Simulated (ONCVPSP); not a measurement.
# francium (Fr), ONCV: configuration errors across variants

* Element: francium
* Generator: ONCVPSP 4.0.1
* Type: optimised norm-conserving Vanderbilt (ONCV)
* Functional: PBE
* Relativity: scalar-relativistic
* Frozen core: [Xe] 4f14 5d10
* Valence charge: 9
* Reference configuration: 6s2 6p6 7s1
* Partial waves: 6s+7s: rc 3.20 bohr, ncon 4, nbas 7, qcut 4.4 1/bohr, 2 projectors; 6p: rc 3.40 bohr, ncon 4, nbas 9, qcut 4.9 1/bohr, 2 projectors, debl 0.6 Ha; d scattering state at 0.45 Ha: rc 3.55 bohr, ncon 3, nbas 7, qcut 2.6 1/bohr, 2 projectors, debl 1.8 Ha; f scattering state at 0.37 Ha: rc 2.70 bohr, ncon 4, nbas 8, qcut 4.3 1/bohr, 1 projector
* Local potential: polynomial inside 2.60 bohr (lpopt 4, dvloc0 2 Ha)
* Core correction: none

In the d channel the program set the typed energies aside and used 0.050, 1.850 Ha.

All-electron excitation energies from the reference (eV): (1) 6s2 6p6 7s0 4.035; (2) 6s2 6p6 7s0.5 1.534; (3) 6s2 6p6 7s0 7p1 1.607; (4) 6s2 6p5 7s1 16.277.

Errors AE − PS in meV (a dash: test not solved or not reliable):

```csv
change,(1),(2),(3),(4),bound ghosts,GHOST(+) flags above zero
base,+0.2,0.0,+0.4,-32,none,none
p: debl 0.5,+0.2,0.0,+0.4,-32,none,none
p: debl 0.75,+0.2,0.0,+0.5,-32,none,none
p: debl 1.1,+0.2,0.0,+0.6,-32,none,none
p: debl 1.7,+0.2,0.0,+1.1,-32,none,none
p: debl 2.45,+0.2,0.0,+1.9,-31,none,none
p: debl 3.6,+0.2,0.0,+5.0,-28,none,none
```

Question: Give the same row for: p: debl 5.4.

Answer: -2.0, -0.3, -112, -152; bound ghosts: none; GHOST(+) flags above zero: p.

Cost: 8 timed runs behind this took 8.6 to 9 s of wall time each (median 8.7 s), on one thread (processor not recorded).
